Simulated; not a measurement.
Species: Ta V. Configuration: [Xe] 4f14 6p1 (not the ground configuration).

Method: Dirac Kohn-Sham, PBE, spin-unpolarised, spherical densities, point nucleus; open shells fill j = l - 1/2 first; computed with a radial shooting solver on a logarithmic mesh with Libxc functionals.

Energy parts (Ry):
part                       energy
total                 -31244.8771
kinetic                35084.4316
electron-nucleus      -77700.5525
Hartree                12003.0507
exchange-correlation    -631.8070

Orbitals (lengths in bohr, moments of r in powers of bohr; <r^-3> diverges for s and p1/2):
| orbital | occ. | eigenvalue (Ry) | <r^-3> |
|---|---|---|---|
| 1s1/2 | 2 | -4948.433 | - |
| 2s1/2 | 2 | -852.5062 | - |
| 2p1/2 | 2 | -814.7956 | - |
| 2p3/2 | 4 | -721.4289 | 15570 |
| 3s1/2 | 2 | -197.9491 | - |
| 3p1/2 | 2 | -181.2123 | - |
| 3p3/2 | 4 | -161.1102 | 3503 |
| 3d3/2 | 4 | -132.8974 | 604.2 |
| 3d5/2 | 6 | -128.5191 | 516.3 |
| 4s1/2 | 2 | -43.11463 | - |
| 4p1/2 | 2 | -36.21798 | - |
| 4p3/2 | 4 | -31.59152 | 806.4 |
| 4d3/2 | 4 | -20.27135 | 121.3 |
| 4d5/2 | 6 | -19.42172 | 101.5 |
| 4f5/2 | 6 | -5.35014 | 17.87 |
| 4f7/2 | 8 | -5.20353 | 17.03 |
| 5s1/2 | 2 | -8.76854 | - |
| 5p1/2 | 2 | -6.72852 | - |
| 5p3/2 | 4 | -6.04190 | 118.7 |
| 6p1/2 | 1 | -2.33236 | - |
| 6p3/2 | 0 | -2.20157 | 23.31 |

The highest occupied level is 6p1/2 at -31.733 eV. The density falls to 0.001 e/bohr^3 at r = 3.87 bohr.

Timing: the calculation behind this took 0.19 s (wall time) on one thread (processor not recorded).
